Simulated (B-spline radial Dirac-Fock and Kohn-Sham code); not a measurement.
**EELS cross sections of the Db M5 edge**

System: the free dubnium atom, [Rn] 5f14 6d3 7s2 (predicted ground configuration). Model: the first Born approximation with generalised oscillator strengths from a Dirac-Hartree-Slater potential (longitudinal and transverse terms; continuum final states only, so no white lines or fine structure). Program: a radial finite-basis atomic code. The edge is taken at 5152.1 eV (orbital energy of the model).

Input of the calculation (task.json; shells as n, l, electrons):

```json
{"items": [{
  "Z": 105,
  "q": 0,
  "cfg": [[1, 0, 2], [2, 0, 2], [2, 1, 6], [3, 0, 2], [3, 1, 6], [3, 2, 10], [4, 0, 2], [4, 1, 6], [4, 2, 10], [4, 3, 14], [5, 0, 2], [5, 1, 6], [5, 2, 10], [5, 3, 14], [6, 0, 2], [6, 1, 6], [6, 2, 3], [7, 0, 2]],
  "A": 268,
  "rrms": 5.9599,
  "do": "eels",
  "beams": [[60, 5], [60, 20], [80, 5], [80, 10], [100, 5], [100, 50], [100, 100], [120, 5], [120, 50], [200, 10], [200, 20], [200, 50], [200, 100], [300, 50]]
}]}
```

Run with: `python xray2_run.py task.json out`

Generalised oscillator strength df/dE of the whole subshell in 10⁻³ per eV, against momentum transfer:

```tsv
q (1/a₀)	1 eV above	3 eV above	10 eV above	40 eV above
0.0400	0.0581	0.105	0.504	1.46
0.0695	0.0581	0.105	0.504	1.46
0.121	0.0581	0.105	0.504	1.46
0.210	0.0581	0.105	0.504	1.46
0.365	0.0583	0.106	0.504	1.46
0.634	0.0586	0.106	0.503	1.46
1.10	0.0597	0.107	0.503	1.45
1.91	0.0628	0.109	0.501	1.44
3.33	0.0721	0.117	0.495	1.40
5.78	0.0977	0.138	0.475	1.28
10.0	0.149	0.176	0.408	0.960
17.5	0.142	0.151	0.221	0.384
30.3	0.0254	0.0263	0.0339	0.0520
```

As q goes to zero the values tend to the optical oscillator strength. At 40 eV above the edge the largest value on this grid is at q = 0.0400 per a₀; a free electron at rest would take up the loss of 5192 eV at q = 19.5 per a₀, where the Bethe ridge forms once the loss is well above the edge energy.
